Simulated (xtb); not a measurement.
xtb input:

```bash
xtb mol.xyz --gfnff --opt tight --chrg 0 --uhf 0
```
mol.xyz:
```
2

Cs    -0.00000000    -0.00000000    -1.88345197
Au     0.00000000     0.00000000     1.31126403
```

Question: Which total energy does the run end on?

Answer: -0.03392 Eh (GFN-FF).
